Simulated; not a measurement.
Reaction (cleavage of the B–Al bond): `[BH2][Al]([SiH3])[O][SiH3]` + `C=C([SiH3])S` → `BSC(=C)[SiH3]` + `[SiH3][O][AlH][SiH3]`

Program: an electronic-structure code. Geometries: PBE0-D4/def2-TZVP. ΔE: electronic, gas phase. CCSD(T)/CBS adds triple-zeta CCSD(T) − MP2 to the extrapolated MP2 energy (def2 sets, frozen cores). One conformer a species, not always the lowest.

```
                     species  CCSD(T)/CBS(def2) energy (Eh)
`[BH2][Al]([SiH3])[O][SiH3]`                     -924.99500
              `C=C([SiH3])S`                     -766.53644
             `BSC(=C)[SiH3]`                     -791.94925
      `[SiH3][O][AlH][SiH3]`                     -899.63473
```

(1) Work out ΔE.

Largest T1 diagnostic among the species: 0.014.

Results:

(1) ΔE = (-791.94925) + (-899.63473) − (-924.99500) − (-766.53644) = -0.05254 Eh = -33.0 kcal/mol.

The D4 term adds −1.2 kcal/mol with B3LYP and −0.6 kcal/mol with PBE0; it sums over pairs of atoms, weighted by their polarisabilities, and B3LYP, whose exchange is more repulsive, gets the larger term. In def2-TZVPP, CCSD(T) changes the Hartree–Fock value by −3.1 kcal/mol (the triples alone add −1.1 kcal/mol) and MP2 changes it by −5.4 kcal/mol.

B3LYP here is the variant with VWN-RPA as its local correlation; programs differ in this.

Wall times of runs on species here (10 to 13 atoms): PBE0-D4/def2-TZVPP single point (4 runs), 2.4 to 4.9 s each on 2 to 4 threads; PBE0-D4/def2-TZVP vibrational analysis, 2.9 min on 2 threads. They ran on Arm Neoverse V1 or Arm Neoverse V2. The hosts were shared, and the program was a development build.
